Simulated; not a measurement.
The lithium ion Li2+, 1 electrons, occupied as 2p1 (not the ground configuration).

All-electron calculation, non-relativistic Kohn-Sham, SCAN, spin-polarised, spherical densities, point nucleus; open shells are filled with parallel spins first; meta-GGA in the generalised Kohn-Sham scheme. Program: a radial shooting solver on a logarithmic mesh with Libxc functionals.

Energy parts (hartree):
part                    energy
total                 -1.09364
kinetic                1.08328
electron-nucleus      -2.20780
Hartree                0.26808
exchange-correlation  -0.23720

Orbitals (lengths in bohr, moments of r in powers of bohr; <r^-3> diverges for s and p1/2; r(max) is where P^2 peaks):
\begin{tabular}{lrrrrrr}
orbital & occ. & eigenvalue (hartree) & r(max) & <r^-3> & <r^2> & <1/r> \\ \hline
2p up & 1 & -0.91965 & 1.361 & 1.053 & 3.432 & 0.7359 \\
\end{tabular}

The highest occupied level is 2p up at -25.025 eV. Virial ratio -V/T = 2.00957. Summed over all electrons, <r^2> = 3.432 bohr^2, which gives a Langevin (diamagnetic) susceptibility term of -2.72 x 10^-6 cm^3/mol. Spin moment in Bohr magnetons: 1.

Empty levels of this run are not shown, since the potential may be unsettled where no density lies.

The calculation behind this took 0.05 s on one thread (processor not recorded).
